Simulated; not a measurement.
**One elementary step**

Start structure (CH6GeOS, closed shell), relaxed at PBE0-D4/def2-TZVP:

```
atom    x (Å)    y (Å)    z (Å)
 Ge1  -0.7623  -0.9982   0.3036
  S2   1.1583  -1.7758   1.1066
  O3  -0.4914   0.0769  -1.0808
  C4   0.2990   1.2269  -0.8981
  H5   1.3282   0.9734  -0.6155
  H6  -1.4692  -0.2082   1.4200
  H7  -1.5602  -2.1681  -0.2697
  H8   1.2874  -0.7932   2.0119
  H9  -0.1167   1.8967  -0.1327
 H10   0.3267   1.7698  -1.8452
```

The step: CH₆GeOS ([CH3][O][GeH2][SH]) → GeH₄S ([SH2][GeH2]) + CH₂O ([CH2][O]); bonds formed: S2–H5; bonds broken: Ge1–O3, C4–H5. Computed with an electronic-structure code (basis: def2-TZVPP and def2-QZVPP); correlated methods freeze the cores. Filled d shells of the heavier atoms are correlated. The def2 sets are not built for correlating such inner shells, so the correlated values are less sure here. Extrapolation: Hartree–Fock as exp(−7.88 √X), correlation as X^−2.97. Energies below are by CCSD(T) at an estimated basis limit (MP2 extrapolated from triple and quadruple zeta, plus CCSD(T) − MP2 in triple zeta).

Task: What are the electronic barrier and the energy of the step, from the start structure to the end structure? (Judge from chemistry; the value comes from the calculation.)

Result: By the calculation: Barrier 375.7 kJ/mol; step energy 261.2 kJ/mol (uphill); reverse barrier, their difference, 114.5 kJ/mol. Barrier and step energy count from the start structure, the reverse barrier from the end structure.

The saddle point: One imaginary mode of 759i cm⁻¹.
```json
{"pair": "S2–H5", "start (Å)": "3.25", "saddle (Å)": "1.50", "end (Å)": "1.36"}
{"pair": "Ge1–O3", "start (Å)": "1.77", "saddle (Å)": "2.45", "end (Å)": "4.07"}
{"pair": "C4–H5", "start (Å)": "1.10", "saddle (Å)": "1.57", "end (Å)": "2.70"}
```

Zero-point energy (harmonic, PBE0-D4): ZPE is 177.0 kJ/mol at the start and 155.5 kJ/mol at the saddle, so the barrier goes from 375.7 to 354.2 kJ/mol.

The T1 diagnostic stays at or below 0.018. The restricted Hartree–Fock reference is unstable towards an unrestricted one at one or more of these structures.

Labels in which every atom is bracketed show which atoms are joined, not bond orders.

For scale, one of the runs: CCSD(T)/def2-TZVPP, 236 basis functions, launched by `dft run in.yaml --threads 8 --pin off --events-out ev --progress --plain --max-ram 19148MiB`. The run took 42 s on 8 CPU threads of an Intel Xeon Platinum 8375C (shared host), with 4.4 GiB of host memory at its peak.
